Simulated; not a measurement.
Exchange energies: the exact (Fock) value of the Kohn-Sham orbitals and density-functional approximations, as 100 (|E| - |E exact|)/|E exact|, negative where the magnitude is too small. Species: Cs [Xe] 6s1; Hf4+ [Xe] 4f14; Mo [Kr] 4d5 5s1; B3+ [He]. All-electron calculation, non-relativistic Kohn-Sham, exchange-only PBE, spin-polarised, spherical densities, point nucleus. Program: a radial shooting solver on a logarithmic mesh with Libxc functionals. Every spin shell is full or empty, so the densities are truly spherical. Functionals are evaluated on that one density, not self-consistently.

| functional | Cs | Hf4+ | Mo | B3+ |
|---|---|---|---|---|
| exact (hartree) | -183.993 | -288.230 | -119.742 | -2.88834 |
| LDA | -4.69 | -3.84 | -5.17 | -14.05 |
| PBEsol | -2.21 | -1.71 | -2.37 | -6.03 |
| RPBE | -0.26 | -0.04 | -0.16 | +0.01 |
| B86b | -0.02 | +0.19 | +0.06 | -0.73 |
| G96 | +0.35 | +0.64 | +0.38 | -0.10 |
| EV93 | -0.38 | -0.29 | -0.14 | +4.22 |
| SCAN | +0.14 | +0.21 | +0.25 | +0.21 |
| MVS | +0.05 | +0.19 | +0.07 | +0.23 |

Timing: 4 timed runs behind this needed 0.1 to 0.37 s of wall time each, on one thread (processor not recorded).
